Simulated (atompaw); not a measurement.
**Scattering properties, PAW (atompaw) potential for thorium (Th)**

```
Element                 : Th (Z = 90)
Generator               : atompaw 4.2.0.5
Type                    : PAW
Functional              : PBE
Relativity              : scalar-relativistic
Frozen core             : [Xe] 4f14
Valence charge          : 22
Reference configuration : 5d10 5f0 6s2 6p6 6d2 7s1 7p0 (charge +1)
Partial waves           : 6s (bound); 7s (bound); 6p (bound); 7p (bound, empty); 5d (bound); 6d (bound); 5f (bound, empty); 5f channel at 0.75 Ry
Local potential         : troulliermartins scheme with l = 4 at 0.5 Ry, radius 2.30 bohr
Core correction         : smooth core density matched at 2.80 bohr
Augmentation charge     : besselshape compensation charge, radius 2.90 bohr; PAW radius 3.00 bohr; waves and projectors: bloechl
```

The phase is arctan(r·u′/u) with u = r·R(r), unwrapped; energies in Ry, scanned from -9 to 5 Ry. A pole is an energy at which the radial function vanishes at the test radius. The pseudo phase is shifted by a multiple of π to meet the all-electron one at the reference energy, and phase errors are pseudo minus all-electron; the curves can meet again beyond the range given. Levels narrower than the energy grid can be missing from the lists of poles. n/a: not evaluated, since a narrow level or a reset projector energy made the automatic matching unsafe.

| channel | radius (bohr) | reference energy (Ry) | poles, all-electron | poles, pseudo | unbroken range about the reference energy with phases within 0.05 rad | phase error 1 Ry above the reference energy (rad) |
| --- | --- | --- | --- | --- | --- | --- |
| s | 3.02 | -0.70 | -3.74, 2.20 | -3.74, 2.52 | n/a | n/a |
| p | 3.02 | -0.40 | -1.88, 3.97 | -1.88, 1.51 | below 0.5 | -0.092 |
| d | 3.02 | -0.64 | 0.42 | 0.45 | below 2.0 | +0.005 |
| f | 3.02 | -0.72 | -0.57, 3.52 | -0.57, 3.66 | the whole range | +0.000 |

Note: ghost state, extra bound levels that the all-electron valence spectrum of the same l lacks: s at -16.6 eV. A true bound ghost makes a file unfit for plane-wave use.

Phases in the d channel:

```
E (Ry)  all-electron  pseudo
 -9.00         1.455   1.455
 -8.52         1.451   1.451
 -8.04         1.447   1.447
 -7.56         1.442   1.442
 -7.08         1.443   1.443
 -6.60         1.433   1.433
 -6.12         1.426   1.427
 -5.64         1.419   1.419
 -5.16         1.410   1.411
 -4.68         1.400   1.401
 -4.20         1.388   1.388
 -3.72         1.372   1.373
 -3.24         1.351   1.352
 -2.76         1.322   1.323
 -2.28         1.277   1.279
 -1.80         1.196   1.198
 -1.32         0.997   1.000
 -0.84         0.071   0.072
 -0.36        -1.219  -1.218
  0.12        -1.494  -1.491
  0.60        -1.606  -1.599
  1.08        -1.681  -1.669
  1.56        -1.757  -1.733
  2.04        -1.861  -1.811
  2.52        -2.071  -1.935
  3.00        -2.752  -2.209
  3.48        -3.969  -3.046
  3.96        -4.373  -4.034
  4.44        -4.517  -4.365
  4.92        -4.591  -4.498
```

Timing: the atompaw run behind this needed 9.2 s of wall time on one thread (processor not recorded).
